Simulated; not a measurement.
Two structures of CH7AlOS, closed shell, reached by relaxing down either side of one saddle point (PBE0-D4/def2-TZVP). Energies are electronic, without zero-point energy. Computed with an electronic-structure code (basis: def2-TZVPP and def2-QZVPP); correlated methods freeze the cores. Extrapolation: Hartree–Fock as exp(−7.88 √X), correlation as X^−2.97. First:

Al1  (-0.366, 0.998, 0.901)
O2  (-0.979, 0.022, -0.364)
C3  (-0.976, -1.361, -0.519)
H4  (-0.755, 2.533, 0.819)
H5  (0.029, 0.265, 2.261)
H6  (2.286, 0.002, -0.178)
S7  (2.048, 1.308, 0.036)
H8  (-0.274, -1.669, -1.307)
H9  (-1.971, -1.713, -0.816)
H10  (-0.698, -1.894, 0.402)
H11  (1.656, 1.510, -1.234)
(Å)

Second:

Al1  (0.061, 1.133, 0.792)
O2  (-0.128, -0.241, -0.623)
C3  (-0.848, -1.467, -0.441)
H4  (-0.868, 2.324, 0.307)
H5  (-0.288, 0.259, 2.077)
H6  (0.799, -0.397, -0.867)
S7  (2.268, 1.346, 0.428)
H8  (-0.831, -2.037, -1.370)
H9  (-1.873, -1.196, -0.198)
H10  (-0.421, -2.047, 0.378)
H11  (2.129, 2.325, -0.482)
(Å)

Question: Which bonds change from the first to the second?

Answer: CH₅AlO ([CH3][O][AlH2]) + H₂S → AlH₃S ([AlH2][SH]) + CH₄O ([CH3][OH]) (still joined by a long Al–O bond); bonds formed: O2–H6; dative contacts that become bonds: Al1–S7; bonds broken: H6–S7; bonds weakened to dative contacts: Al1–O2.

Question: Give the saddle point's structure and its height above each. (Judge from chemistry; the value comes from the calculation.)

Answer: The calculation gives: 29.7 kJ/mol above the first and 70.8 kJ/mol above the second (CCSD(T) at an estimated basis limit (MP2 extrapolated from triple and quadruple zeta, plus CCSD(T) − MP2 in triple zeta)).
```
atom    x (Å)    y (Å)    z (Å)
 Al1  -0.1725   1.0423   0.8674
  O2  -0.2539  -0.1648  -0.4674
  C3  -0.8362  -1.4459  -0.4941
  H4  -0.8006   2.4563   0.5299
  H5  -0.2240   0.3659   2.3025
  H6   1.1446   0.1132  -0.5028
  S7   2.1624   1.0327   0.1145
  H8  -0.4662  -1.9966  -1.3624
  H9  -1.9242  -1.3675  -0.5818
 H10  -0.6022  -2.0180   0.4111
 H11   1.9727   1.9824  -0.8169
```

The T1 diagnostic stays at or below 0.012.

Labels in which every atom is bracketed show which atoms are joined, not bond orders.

For scale, one of the runs: CCSD(T)/def2-TZVPP, 244 basis functions (an equivalent command: `dft run in.yaml --threads 4`). The run took 26 s on 4 CPU threads (shared host), with 5 GiB of host memory at its peak.
